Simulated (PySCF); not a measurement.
2-methoxyethyl acetate (SMILES COCCOC(C)=O)

Geometry (Å), atoms numbered from 1 in this order:
```xyz
18

C    -3.166    0.043   -0.789
O    -2.336   -0.124    0.320
C    -1.023   -0.494    0.018
C    -0.158    0.717   -0.308
O     1.141    0.315   -0.721
C     2.040    0.072    0.248
C     3.379   -0.277   -0.331
O     1.790    0.161    1.421
H    -2.823    0.844   -1.473
H    -3.256   -0.890   -1.380
H    -4.164    0.318   -0.420
H    -0.609   -0.996    0.906
H    -0.985   -1.210   -0.827
H    -0.573    1.282   -1.154
H    -0.093    1.373    0.572
H     3.953   -0.858    0.400
H     3.272   -0.826   -1.276
H     3.926    0.655   -0.542
```

Computed with quadratic response CAM-B3LYP/aug-cc-pVDZ first hyperpolarisability, Taylor convention, gas phase in PySCF 2.14.0. Geometry: PBE0-D3(BJ)/def2-SVP.

Question: Give the tensor of the second harmonic β(−2ω;ω,ω) at 1907 nm in the axes of these coordinates.

Answer: In au, Taylor convention; rows are the first index (the induced dipole):
|  | xx | yy | zz | xy | xz | yz |
| --- | --- | --- | --- | --- | --- | --- |
| x | -39.1 | -3.6 | -15.6 | +4.7 | -2.1 | +10.9 |
| y | +4.9 | +13.2 | +17.3 | -3.5 | +10.8 | +39.1 |
| z | -2.4 | +38.9 | +66.4 | +10.8 | -15.7 | +17.3 |

Norm of βᵢ = ⅓ Σⱼ (βᵢⱼⱼ + βⱼᵢⱼ + βⱼⱼᵢ): 123.7 au, hyper-Rayleigh value 49.1 au.

Run time: the PySCF run behind this (18 atoms in its input) took 1.9 min on one thread of Arm Neoverse N1, with a peak memory of 1.2 GiB. The host was shared with other jobs, which can slow a run.
